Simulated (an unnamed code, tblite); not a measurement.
Removing and adding an electron: BC₇. The state is a doublet with charge 0. Geometry: PBE-D4/def2-SVP. The unnamed code, gas phase; energy differences of separate SCF runs; the oxidised species is a singlet (the triplet lies 0.54 eV higher at PBE0-D4/def2-TZVP); the reduced species is a singlet (the triplet lies 0.74 eV higher at PBE0-D4/def2-TZVPD).

```xyz
8

B    -0.410   -0.408    1.366
C    -0.618    1.205   -1.457
C     0.742   -1.301    1.469
C    -1.147    0.954   -0.229
C     1.333   -0.463   -0.982
C     0.439    0.403   -1.394
C     1.093   -0.932    0.263
C    -1.432    0.544    0.965
```

The xTB rows come from tblite. The structure comes from a short search, and lower isomers may exist.

```tsv
level	−HOMO (eV)	vertical IE (eV)	−LUMO (eV)	vertical EA (eV)	HOMO–LUMO gap (eV)	IE − EA (eV)
GFN2-xTB	–	12.87	–	5.60	–	7.27
PBE0-D4/def2-TZVP	6.66	8.59	3.86	–	2.79	–
PBE0-D4/def2-TZVPD	6.66	–	3.87	2.17	2.79	–
```

Problem. Estimate the rows for GFN1-xTB, PBE-D4/def2-TZVP, PBE-D4/def2-TZVPD.

Solution. 
```
            level  −HOMO (eV)  vertical IE (eV)  −LUMO (eV)  vertical EA (eV)  HOMO–LUMO gap (eV)  IE − EA (eV)                       remarks
         GFN1-xTB           –             13.06           –              6.89                   –          6.16                             –
 PBE-D4/def2-TZVP        5.64              8.46        4.77                 –                0.87             –                             –
PBE-D4/def2-TZVPD        5.65                 –        4.78              2.21                0.87             –  HOMO above zero (-1 singlet)
```

Run but left out: HF/def2-TZVP, HF/def2-TZVPD (doublet: ⟨S²⟩ 1.23, where a pure state has 0.75).   A HOMO above zero means that the electron is unbound at that level or that self-interaction error raises the level; the energy of removing that electron tells which. HOMO and LUMO are the levels of the spin that leaves or enters (xTB has no such levels and no spin-polarisation term). Other spin states of the ions may lie lower, which would lower the ionisation energy or raise the affinity. Raw xTB energy differences between charge states are shifted by several eV; the methods need an empirical correction for them.

Wall times with 8 atoms in the input: PBE-D4/def2-TZVP single point in the unnamed code (2 runs), 2.2 to 4.5 s each on 4 threads; PBE-D4/def2-TZVPD single point in the unnamed code (2 runs), 3.4 to 7 s each on 4 threads; PBE0-D4/def2-TZVP single point in the unnamed code (2 runs), 3.1 to 8 s each on 4 threads; PBE0-D4/def2-TZVPD single point in the unnamed code (2 runs), 5 to 10 s each on 4 threads. They ran on Arm Neoverse V2. The hosts were shared, and the unnamed code was a development build.
